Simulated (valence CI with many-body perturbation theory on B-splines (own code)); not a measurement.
# Pa60+: calculated level list

Calculated by configuration interaction combined with many-body perturbation theory (CI+MBPT): three valence electrons over a frozen Dirac-Fock core [Ar] 3d10, a basis of 11 s, 11 p, 10 d, 8 f, 5 g, 2 h functions for each j, with the one-electron correlation potential Σ1 (screened to all orders), the two-electron term Σ2, the three-electron term Σ3, Breit, model QED; selected single and double excitations, second order for the rest, scaled by the run's own slope (own B-spline code, finite nucleus).

No measured spectrum was set against this ion. As an estimate, large intervals hold to a few tenths of a per cent, small ones and those within an open d or f shell to about a per cent.

Levels 46 to 90 of 171, with energies above the lowest level, (4s^2 4p1/2) J=1/2. "Leading %" is the weight of the configuration and term that name the level; weights of strongly mixed levels are sums over their largest components and can fall short. In the jj column 3d3/2^4 stands for four electrons in 3d with j = 3/2. Lifetimes count E1, E2, E3, M1 and M2 decay at the calculated energies, and are blank where another channel may lead or the interval is too uncertain; long ones can be off by a factor of two.

| No. | Configuration | Term | J | E (eV) | Leading % | g | Lifetime | Leading jj |
| --- | --- | --- | --- | --- | --- | --- | --- | --- |
| 46 | 4s4p4d | ²F° | 7/2 | 1014.8 | 60 | 1.231 | 748 fs | 4s 4p3/2 4d5/2 (96 %) |
| 47 | 4s4p4d | ²D° | 3/2 | 1016.0 | 43 | 1.137 | 737 fs | 4s 4p3/2 4d5/2 (93 %) |
| 48 | 4s4p4d | ²F° | 7/2 | 1025.7 | 65 | 1.220 | 249 fs | 4s 4p3/2 4d5/2 (99 %) |
| 49 | 4s4p4d | ²P° | 1/2 | 1031.4 | 85 | 0.722 | 774 fs | 4s 4p3/2 4d5/2 (96 %) |
| 50 | 4s4p4d | ²P° | 3/2 | 1036.6 | 74 | 1.306 | 233 fs | 4s 4p3/2 4d5/2 (99 %) |
| 51 | 4s4p4d | ²D° | 5/2 | 1040.9 | 61 | 1.112 | 210 fs | 4s 4p3/2 4d5/2 (96 %) |
| 52 | 4p²4d | ²F | 5/2 | 1086.9 | 50 | 0.950 | 476 fs | 4p1/2 4p3/2 4d3/2 (96 %) |
| 53 | 4p²4d | ⁴F | 3/2 | 1089.9 | 41 | 0.904 | 342 fs | 4p1/2 4p3/2 4d3/2 (99 %) |
| 54 | 4p²4d | ⁴D | 1/2 | 1090.4 | 81 | 0.168 | 347 fs | 4p1/2 4p3/2 4d3/2 (99 %) |
| 55 | 4p²4d | ²G | 7/2 | 1096.5 | 52 | 1.023 | 353 fs | 4p1/2 4p3/2 4d3/2 (96 %) |
| 56 | 4p²4f | ²F° | 5/2 | 1101.6 | 41 | 0.846 | 1.19 ps | 4p1/2^2 4f5/2 (99 %) |
| 57 | 4p²4d | ²D | 3/2 | 1112.6 | 41 | 1.157 | 133 fs | 4p1/2 4p3/2 4d3/2 (96 %) |
| 58 | 4p²4d | ²D | 5/2 | 1114.5 | 35 | 1.157 | 139 fs | 4p1/2 4p3/2 4d3/2 (93 %) |
| 59 | 4p²4d | ²P | 1/2 | 1115.1 | 37 | 1.713 | 149 fs | 4p1/2 4p3/2 4d3/2 (95 %) |
| 60 | 4p²4f | ²F° | 7/2 | 1122.5 | 36 | 1.137 | 1.91 ps | 4p1/2^2 4f7/2 (99 %) |
| 61 | 4p²4d | ⁴D | 7/2 | 1150.4 | 48 | 1.305 | 370 fs | 4p1/2 4p3/2 4d5/2 (99 %) |
| 62 | 4p²4d | ²G | 9/2 | 1154.8 | 62 | 1.177 | 578 fs | 4p1/2 4p3/2 4d5/2 (95 %) |
| 63 | 4p²4d | ²P | 3/2 | 1158.9 | 49 | 1.339 | 350 fs | 4p1/2 4p3/2 4d5/2 (97 %) |
| 64 | 4p²4d | ²D | 5/2 | 1160.6 | 38 | 1.114 | 385 fs | 4p1/2 4p3/2 4d5/2 (94 %) |
| 65 | 4s4d² | ⁴F | 3/2 | 1167.9 | 76 | 0.511 | 119 fs | 4s 4d3/2^2 (95 %) |
| 66 | 4p²4d | ²F | 7/2 | 1173.5 | 60 | 1.121 | 343 fs | 4p1/2 4p3/2 4d5/2 (92 %) |
| 67 | 4p²4d | ⁴P | 5/2 | 1173.6 | 40 | 1.264 | 259 fs | 4p1/2 4p3/2 4d5/2 (93 %) |
| 68 | 4s4d² | ⁴F | 5/2 | 1176.5 | 44 | 1.063 | 105 fs | 4s 4d3/2^2 (88 %) |
| 69 | 4p²4d | ²D | 3/2 | 1178.4 | 60 | 0.919 | 315 fs | 4p1/2 4p3/2 4d5/2 (94 %) |
| 70 | 4p²4d | ²P | 1/2 | 1178.8 | 55 | 1.205 | 385 fs | 4p1/2 4p3/2 4d5/2 (94 %) |
| 71 | 4s4d² | ⁴P | 1/2 | 1185.1 | 55 | 2.213 | 111 fs | 4s 4d3/2^2 (93 %) |
| 72 | 4p³ | ²P° | 3/2 | 1197.4 | 50 | 1.306 | 118 fs | 4p3/2^3 (98 %) |
| 73 | 4s4d² | ⁴F | 7/2 | 1222.5 | 57 | 1.157 | 298 fs | 4s 4d3/2 4d5/2 (69 %) |
| 74 | 4s4d² | ⁴F | 5/2 | 1225.6 | 35 | 1.154 | 269 fs | 4s 4d3/2 4d5/2 (74 %) |
| 75 | 4s4d² | ²G | 9/2 | 1227.2 | 41 | 1.154 | 322 fs | 4s 4d3/2 4d5/2 (55 %) |
| 76 | 4s4d² | ⁴P | 3/2 | 1230.4 | 71 | 1.430 | 226 fs | 4s 4d3/2 4d5/2 (90 %) |
| 77 | 4s4d² | ²G | 7/2 | 1235.1 | 41 | 1.003 | 230 fs | 4s 4d3/2 4d5/2 (71 %) |
| 78 | 4s4p4f | ⁴D | 3/2 | 1238.0 | 34 | 1.077 | 401 fs | 4s 4p3/2 4f5/2 (61 %) |
| 79 | 4s4d² | ⁴P | 5/2 | 1238.6 | 27 | 1.164 | 301 fs | 4s 4p3/2 4f5/2 (50 %) |
| 80 | 4s4p4f | ⁴F | 7/2 | 1240.1 | 33 | 1.114 | 407 fs | 4s 4p3/2 4f5/2 (68 %) |
| 81 | 4s4p4f | ⁴D | 1/2 | 1241.9 | 98 | 0.011 | 1.32 ps | 4s 4p3/2 4f5/2 (98 %) |
| 82 | 4s4d² | ²F | 5/2 | 1242.7 | 43 | 1.013 | 228 fs | 4s 4d3/2 4d5/2 (62 %) |
| 83 | 4s4p4f | ⁴D | 3/2 | 1245.9 | 34 | 1.051 | 257 fs | 4s 4d3/2 4d5/2 (57 %) |
| 84 | 4s4p4f | ⁴F | 9/2 | 1247.6 | 49 | 1.235 | 511 fs | 4s 4p3/2 4f7/2 (54 %) |
| 85 | 4s4d² | ²P | 1/2 | 1249.7 | 64 | 1.228 | 165 fs | 4s 4d3/2 4d5/2 (90 %) |
| 86 | 4s4p4f | ⁴G | 11/2 | 1252.8 | 100 | 1.265 | 2.13 ps | 4s 4p3/2 4f7/2 (100 %) |
| 87 | 4s4p4f | ²F | 7/2 | 1255.2 | 42 | 1.188 | 1.54 ps | 4s 4p3/2 4f7/2 (88 %) |
| 88 | 4s4p4f | ²F | 5/2 | 1256.3 | 55 | 0.973 | 329 fs | 4s 4p3/2 4f5/2 (54 %) |
| 89 | 4s4p4f | ²G | 9/2 | 1258.9 | 48 | 1.205 | 660 fs | 4s 4p3/2 4f7/2 (34 %) |
| 90 | 4s4p4f | ²D | 3/2 | 1264.5 | 64 | 0.781 | 228 fs | 4s 4p3/2 4f5/2 (87 %) |

Cost: the calculation behind this took 1.7 min on one thread of Arm Neoverse V1. The host was shared, so the time is rough.
